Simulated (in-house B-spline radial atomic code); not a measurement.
## RPA and G0W0 on PBE: Ds V (Ds4+)

Configuration [Rn] 5f14 6d5 7s1, highest spin, mean-field start PBE. Computed with an all-electron radial atomic-structure program (B-spline basis): all electrons, scalar-relativistic (spin-free one-electron X2C), finite nucleus, each spin shell either full or empty, empty states to l = 9 with an (l + 1/2)⁻⁴ tail; G0W0 by contour deformation at full frequency.

The configuration is carried over from the isoelectronic series.

Without the two-electron picture change, the correlation of inner shells comes somewhat too large for so heavy an element.

RPA overbinds a lone outer s electron by self-correlation, and G0W0 tends to as well.

Command:
```bash
python run_gw.py task.json out
```
Settings (radii: box in bohr, nucleus in fm):
```
Z                        110
electrons                106
configuration            [Rn] 5f14 6d5 7s1
hamiltonian              x2c
method                   pbe,pbe
lmax                     9
rms_radius               6.05221
spin_polarised           True
box_radius               11.96
intervals                66
ion_configuration        [Rn] 5f14 6d5
```

Time taken, with all properties: 46 s on 1 thread of Arm Neoverse N1, on a shared host.

Energies (hartree):

| term | value |
| --- | --- |
| mean-field total | -44774.38837 |
| Hartree-Fock functional on these orbitals | -44758.58893 |
| direct second order | -11.762 |
| second-order exchange | 2.8386 |
| SOSEX correction | 2.6933 |

(1) What is the RPA correlation energy, and what remains with SOSEX?

Quasi-particle levels (eV):

```tsv
level	occupied	mean field	Σx - vxc	Σc	QP weight	G0W0
7s up	yes	-47.97	-4.16	?	?	?
6d up	yes	-51.41	-6.84	-0.36	0.948	-58.60
6p down	yes	-100.07	-9.18	0.24	0.922	-109.01
6d down	no	-47.05	8.75	-3.54	0.949	-41.83
```

G0W0 = mean field + (Σx - vxc) + Σc, with Σc (partial-wave tail included) taken at the quasi-particle energy. Only the outer levels were computed. Levels of low weight are left out.

(2) Where does G0W0 put 7s up?

(3) What does it cost to remove one electron (to [Rn] 5f14 6d5) by differences of total energies, each species on its own start (correlation terms add to the Hartree-Fock functional)?

Answers

(1) RPA gives -10.391 hartree (-2.67 eV per electron); RPA + SOSEX gives -7.6977, and the second-order doubles -8.9235 hartree (no singles). SOSEX takes back 26 % of the RPA value.

(2) At -53.69 eV, with Σc = -1.56 eV and a quasi-particle weight of 0.964.

(3) PBE 52.92 eV, Hartree-Fock functional 51.67 eV, + RPA 53.41 eV, + RPA + SOSEX 52.87 eV, + second order 54.06 eV.
